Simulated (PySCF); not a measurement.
Isomers of C5H9FSi.

All values: PBE0/pcSseg-1 (PySCF) at GFN2-xTB geometries, gas phase, one conformer each.

Question: Rank by the lowest Hirshfeld charge on any atom, highest value first.
A. `[CH3:1][C:2]#[C:3][Si@H:4]([F:5])[CH2:6][CH3:7]` with C3–Si4–C6–C7 58°
B. `[F:1][CH2:2][C:3]1=[C:4]([CH2:5][SiH3:6])[CH2:7]1` with F1–C2–C3–C4 -107°, C3–C4–C5–Si6 104°
C. `[CH3:1]/[CH:2]=[C:3]1\[SiH2:4][CH2:5][C@H:6]1[F:7]` with C2–C3–Si4–C5 165°, C3–Si4–C5–C6 7°, Si4–C5–C6–F7 -130°, C2–C3–C6–C5 -165°

Answer: B (-0.144 e), C (-0.173 e), A (-0.209 e).

Question: Rank by HOMO energy, lowest first.
A. `[CH3:1][C:2]1=[CH:3][Si@H:4]([F:5])[CH2:6][CH2:7]1` with C2–C3–Si4–F5 122°, C3–Si4–C6–C7 -15°, Si4–C6–C7–C2 18°, C1–C2–C7–C6 167°
B. `[F:1][CH2:2][C:3]1=[C:4]([CH2:5][SiH3:6])[CH2:7]1` with F1–C2–C3–C4 -107°, C3–C4–C5–Si6 104°
C. `[CH3:1][C:2]#[C:3][Si@H:4]([F:5])[CH2:6][CH3:7]` with C3–Si4–C6–C7 58°

Answer: C (-7.80 eV), A (-7.49 eV), B (-6.87 eV).

Question: Rank by the highest IAO charge on any atom, highest value first.
A. `[F:1][CH2:2][C:3]1=[C:4]([CH2:5][SiH3:6])[CH2:7]1` with F1–C2–C3–C4 -107°, C3–C4–C5–Si6 104°
B. `[CH3:1]/[CH:2]=[C:3]1\[SiH2:4][CH2:5][C@H:6]1[F:7]` with C2–C3–Si4–C5 165°, C3–Si4–C5–C6 7°, Si4–C5–C6–F7 -130°, C2–C3–C6–C5 -165°
C. `[CH3:1][C:2]#[C:3][Si@H:4]([F:5])[CH2:6][CH3:7]` with C3–Si4–C6–C7 58°
D. `[CH3:1][C:2]1=[CH:3][Si@H:4]([F:5])[CH2:6][CH2:7]1` with C2–C3–Si4–F5 122°, C3–Si4–C6–C7 -15°, Si4–C6–C7–C2 18°, C1–C2–C7–C6 167°

Answer: C (+1.222 e), D (+1.193 e), B (+0.706 e), A (+0.625 e).

All values together:

```
               SMILES  μ (D)  HOMO (eV)  LUMO (eV)  lowest IAO charge (e)  highest IAO charge (e)  lowest Hirshfeld charge (e)  highest Hirshfeld charge (e)
      CC#C[Si@H](F)CC   2.69      -7.80      -0.11             -0.559 (C)             +1.222 (Si)                   -0.209 (F)                   +0.451 (Si)
C/C=C1\[SiH2]C[C@H]1F   1.76      -7.42      -0.60             -0.560 (C)             +0.706 (Si)                   -0.173 (C)                   +0.335 (Si)
    FCC1=C(C[SiH3])C1   2.42      -6.87      -0.20             -0.543 (C)             +0.625 (Si)                   -0.144 (C)                   +0.334 (Si)
    CC1=C[Si@H](F)CC1   2.65      -7.49      -0.26             -0.574 (C)             +1.193 (Si)                   -0.217 (F)                   +0.430 (Si)
```

Conformers: `[CH3:1][C:2]#[C:3][Si@H:4]([F:5])[CH2:6][CH3:7]` with C3–Si4–C6–C7 58°; `[CH3:1]/[CH:2]=[C:3]1\[SiH2:4][CH2:5][C@H:6]1[F:7]` with C2–C3–Si4–C5 165°, C3–Si4–C5–C6 7°, Si4–C5–C6–F7 -130°, C2–C3–C6–C5 -165°; `[F:1][CH2:2][C:3]1=[C:4]([CH2:5][SiH3:6])[CH2:7]1` with F1–C2–C3–C4 -107°, C3–C4–C5–Si6 104°; `[CH3:1][C:2]1=[CH:3][Si@H:4]([F:5])[CH2:6][CH2:7]1` with C2–C3–Si4–F5 122°, C3–Si4–C6–C7 -15°, Si4–C6–C7–C2 18°, C1–C2–C7–C6 167°.

Timing: 4 timed runs behind this (PBE0/pcSseg-1 NMR shielding; inputs of 16 atoms) needed 41 to 57 s of wall time each, on one thread of Arm Neoverse N1. The hosts were shared with other jobs.
